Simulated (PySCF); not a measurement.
Match each property card to its molecule.

Structures:
1. `C=CC1=C(Cl)[C@@H]2C=C[C@H]12` (C8H7Cl)
2. `Oc1cccs1` (C4H4OS)
3. `CO/C(F)=C(\C)F` (C4H6F2O)
4. `CC=S` (C2H4S)

Card P (geometry GFN2-xTB):
* Rotational constants A, B, C: 5.362, 3.300, 2.043 GHz
* Static isotropic polarisability (wB97X-D/def2-SVPD): 66.3 au
* Point group: Cs
* 13C chemical shifts (computed TMS as zero) by class (GIAO PBE0/pcSseg-1): 171.1 (1 C), 131.0 (1 C), 114.8 (1 C), 107.6 (1 C) ppm
* Lowest singlet excitation (TDDFT wB97X-D/def2-SVPD): 4.97 eV (249 nm, f = 0.000)
* Isotropic shieldings of nuclei other than C and H, by class (GIAO PBE0/pcSseg-1): 222 (1 O), 318 (1 S) ppm
* HOMO energy (wB97X-D/def2-SVPD): -8.06 eV

Card Q (geometry GFN2-xTB):
- Rotational constants A, B, C: 1.742, 1.372, 0.833 GHz
- Static isotropic polarisability (PBE0/def2-SVPD): 105.7 au
- Isotropic shieldings of nuclei other than C and H, by class (GIAO PBE0/pcSseg-1): 725 (1 Cl) ppm
- 13C chemical shifts (computed TMS as zero) by class (GIAO PBE0/pcSseg-1): 155.6 (1 C), 153.2 (1 C), 151.9 (1 C), 149.3 (1 C), 135.3 (1 C), 121.1 (1 C), 56.6 (1 C), 46.8 (1 C) ppm
- HOMO energy (PBE0/def2-SVPD): -6.46 eV
- Strongest line among the 6 lowest singlet transitions (TDDFT PBE0/def2-SVPD): S3 at 5.49 eV (226 nm, f = 0.223)
- Lowest triplet excitation (Tamm–Dancoff) (TDA PBE0/def2-SVPD): 2.80 eV

Card R (geometry PBE0-D3(BJ)/def2-SVP):
* Rotational constants A, B, C: 49.026, 5.752, 5.317 GHz
* Static isotropic polarisability (PBE0/def2-SVPD): 48.0 au
* Lowest triplet excitation (Tamm–Dancoff) (TDA PBE0/def2-SVPD): 1.96 eV
* Lowest singlet excitation (TDDFT PBE0/def2-SVPD): 2.49 eV (499 nm, f = 0.000)
* Dipole moment (PBE0/def2-SVPD): 2.61 D
* Point group: Cs

Card S (geometry PBE0-D3(BJ)/def2-SVP):
- Rotational constants A, B, C: 4.206, 2.002, 1.443 GHz
- Static isotropic polarisability (CAM-B3LYP/def2-SVPD): 57.3 au
- Point group: C1
- HOMO energy (CAM-B3LYP/def2-SVPD): -8.08 eV
- Strongest line among the 6 lowest singlet transitions (TDDFT CAM-B3LYP/def2-SVPD): S3 at 7.19 eV (172 nm, f = 0.317)

Species are written as SMILES; each is one conformer at its optimised geometry, gas phase, non-relativistic unless stated. Electronic properties by PySCF. NMR classes are plain means over equivalent atoms (diastereotopic ones count apart unless rotation or inversion swaps them), as if these changed places fast.

Task: Which card belongs to which structure?

Result: P = 2, Q = 1, R = 4, S = 3. What ties each card to its structure:
- 1 (card Q), C8H7Cl, monoisotopic mass 138.0 u, 9 heavy atoms: 8 C in 8 classes; the least shielded carbon (155.6 ppm) is a fully substituted alkene carbon; an asymmetric top with C = 0.833 GHz, the lowest such constant on the cards; polarisability 105.7 au for 72 electrons.
- 2 (card P), C4H4OS, monoisotopic mass 100.0 u, 6 heavy atoms: 4 C in 4 classes; the least shielded carbon (171.1 ppm) is an aromatic carbon bearing oxygen; an asymmetric top with C = 2.043 GHz; polarisability 66.3 au for 52 electrons.
- 3 (card S), C4H6F2O, monoisotopic mass 108.0 u, 7 heavy atoms: an asymmetric top with C = 1.443 GHz; polarisability 57.3 au for 56 electrons.
- 4 (card R), C2H4S, monoisotopic mass 60.0 u, 3 heavy atoms: an asymmetric top with C = 5.317 GHz, the highest such constant on the cards; polarisability 48.0 au for 32 electrons; dipole 2.61 D.

Wall times: TDDFT wB97X-D/def2-SVPD (10 atoms), 18 s; PBE0/pcSseg-1 NMR shielding (2 runs, 10 to 16 atoms), 10 to 28 s each; TDDFT PBE0/def2-SVPD (2 runs, 7 to 16 atoms), 7.7 to 45 s each; PBE0-D3(BJ)/def2-SVP geometry optimisation (2 runs, 7 to 13 atoms), 5 s to 2.2 min each; TDDFT CAM-B3LYP/def2-SVPD (13 atoms), 89 s. They ran on one thread of Arm Neoverse V2 or Intel Xeon at 2.5 GHz (where recorded). The times give a sense of scale, and aren't a controlled comparison. Some hosts were shared with other jobs.
